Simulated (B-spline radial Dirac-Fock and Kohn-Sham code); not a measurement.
## Compton profile of Pa⁴³⁺

System: Pa⁴³⁺, configuration 1s2 2s2 2p6 3s2 3p6 3d10 4s2 4p6 4d10 4f2.

Model: the impulse approximation on Dirac-Fock densities. Program: a radial finite-basis atomic code. pz is in atomic units of momentum; subshell profiles are per electron, for a selection of subshells; open shells are spread over both j values by their weights.

| pz | J total | J 4s1/2 | J 4d3/2 | J 4d5/2 | J 4f7/2 |
| --- | --- | --- | --- | --- | --- |
| 0 | 2.004 | 0.107 | 0.0532 | 0.0544 | 0.0407 |
| 0.5 | 2.000 | 0.105 | 0.0532 | 0.0544 | 0.0407 |
| 0.6 | 1.998 | 0.105 | 0.0532 | 0.0544 | 0.0407 |
| 0.8 | 1.994 | 0.103 | 0.0532 | 0.0544 | 0.0407 |
| 1 | 1.988 | 0.100 | 0.0532 | 0.0544 | 0.0407 |
| 1.2 | 1.981 | 0.0975 | 0.0532 | 0.0544 | 0.0407 |
| 1.4 | 1.972 | 0.0943 | 0.0532 | 0.0544 | 0.0407 |
| 1.6 | 1.962 | 0.0907 | 0.0532 | 0.0544 | 0.0407 |
| 1.8 | 1.951 | 0.0868 | 0.0532 | 0.0544 | 0.0407 |
| 2 | 1.938 | 0.0827 | 0.0532 | 0.0543 | 0.0407 |
| 2.5 | 1.900 | 0.0717 | 0.0531 | 0.0542 | 0.0407 |
| 3 | 1.853 | 0.0604 | 0.0528 | 0.0539 | 0.0407 |
| 4 | 1.732 | 0.0398 | 0.0515 | 0.0524 | 0.0406 |
| 5 | 1.579 | 0.0250 | 0.0484 | 0.0490 | 0.0402 |
| 7 | 1.233 | 0.0137 | 0.0362 | 0.0359 | 0.0371 |
| 10 | 0.8051 | 0.0124 | 0.0150 | 0.0141 | 0.0265 |
| 15 | 0.4572 | 0.00411 | 0.00305 | 0.00306 | 0.00936 |
| 20 | 0.2862 | 0.00141 | 0.00268 | 0.00277 | 0.00260 |
| 30 | 0.1212 | 0.000942 | 0.00118 | 0.00109 | 0.000203 |
| 40 | 0.05838 | 0.000240 | 0.000325 | 0.000277 | 2.11e-05 |
| 60 | 0.01911 | 4.23e-05 | 2.76e-05 | 2.03e-05 | < 1e-6 |
| 100 | 0.004475 | 2.56e-05 | < 1e-6 | < 1e-6 | < 1e-6 |

J(0) = 2.004. The 4d5/2 subshell gives the largest part, 16 %.

Mean momentum ⟨p⟩ by subshell (a.u.): 1s1/2 109, 2s1/2 38.7, 2p1/2 50.3, 2p3/2 40.8, 3s1/2 19.4, 3p1/2 23.1, 3p3/2 20.3, 3d3/2 24.3, 3d5/2 23.4, 4s1/2 11.2, 4p1/2 12.6, 4p3/2 11.6, 4d3/2 13.0, 4d5/2 12.7, 4f5/2 14.2, 4f7/2 14.1.

Values without a named source are computed, but for edge energies of neutral atoms, which are taken from tables.
